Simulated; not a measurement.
Results of a calculation; reference values are marked as such.
Cm4+, configuration [Rn] 5f6 (the NIST ground configuration).

Level of theory: scalar-relativistic Kohn-Sham, SCAN, spin-polarised, spherical densities, finite nucleus; open shells are filled with parallel spins first (spin-orbit coupling, left out, can overturn this in heavy ions); meta-GGA in the generalised Kohn-Sham scheme; Fermi nuclear charge, rms radius 5.8153 fm (a radial shooting solver on a logarithmic mesh with Libxc functionals).

Energy parts (Ry):
part                        energy
total                  -62402.5863
kinetic                 74679.2483
electron-nucleus      -158844.0150
Hartree                 22782.4784
exchange-correlation    -1020.2980

Orbitals (lengths in bohr, moments of r in powers of bohr):
\begin{tabular}{lrrr}
orbital & occ. & eigenvalue (Ry) & <1/r> \\ \hline
1s up & 1 & -9472.407 & 132.6 \\
1s down & 1 & -9472.408 & 132.6 \\
2s up & 1 & -1806.118 & 31.32 \\
2s down & 1 & -1806.114 & 31.32 \\
2p up & 3 & -1478.164 & 25.52 \\
2p down & 3 & -1478.160 & 25.52 \\
3s up & 1 & -466.0110 & 11.50 \\
3s down & 1 & -465.9598 & 11.50 \\
3p up & 3 & -375.5586 & 9.885 \\
3p down & 3 & -375.4999 & 9.886 \\
3d up & 5 & -301.7874 & 9.113 \\
3d down & 5 & -301.7348 & 9.114 \\
4s up & 1 & -124.7880 & 5.028 \\
4s down & 1 & -124.7453 & 5.027 \\
4p up & 3 & -95.18843 & 4.382 \\
4p down & 3 & -95.14993 & 4.381 \\
4d up & 5 & -66.99694 & 3.954 \\
4d down & 5 & -66.94956 & 3.954 \\
4f up & 7 & -37.88612 & 3.612 \\
4f down & 7 & -37.81118 & 3.613 \\
5s up & 1 & -30.88152 & 2.291 \\
5s down & 1 & -30.69737 & 2.297 \\
5p up & 3 & -21.57531 & 1.972 \\
5p down & 3 & -21.33987 & 1.977 \\
5d up & 5 & -12.12491 & 1.657 \\
5d down & 5 & -11.83609 & 1.660 \\
5f up & 6 & -3.50514 & 1.149 \\
6s up & 1 & -7.02844 & 0.9979 \\
6s down & 1 & -6.90916 & 0.9857 \\
6p up & 3 & -4.72692 & 0.8032 \\
6p down & 3 & -4.60597 & 0.7985 \\
\end{tabular}

The highest occupied level is 5f up at -47.690 eV. The spin density at the nucleus is -11.10 e/bohr^3 (1s 0.19, 2s -5.02, 3s -25.23, 4s 22.71, 5s -64.89, 6s 61.13). Spin moment in Bohr magnetons: 6. Summed over all electrons, <r^2> = 46.19 bohr^2, which gives a Langevin (diamagnetic) susceptibility term of -36.6 x 10^-6 cm^3/mol. The electron density at the nucleus is 9.646e+06 e/bohr^3 (large components only). For comparison, the ionisation energy in NIST's Atomic Spectra Database is 51 eV (theoretical). In exact Kohn-Sham theory the highest level is minus the ionisation energy, but local and semilocal functionals leave it too shallow, through self-interaction and a potential that decays too fast; potentials with the right tail come closer. The density falls to 0.001 e/bohr^3 at r = 3.27 bohr.

Empty levels of this run are not shown, since the potential may be unsettled where no density lies.

Cost: the run behind this took 0.31 s of wall time on one thread (processor not recorded).
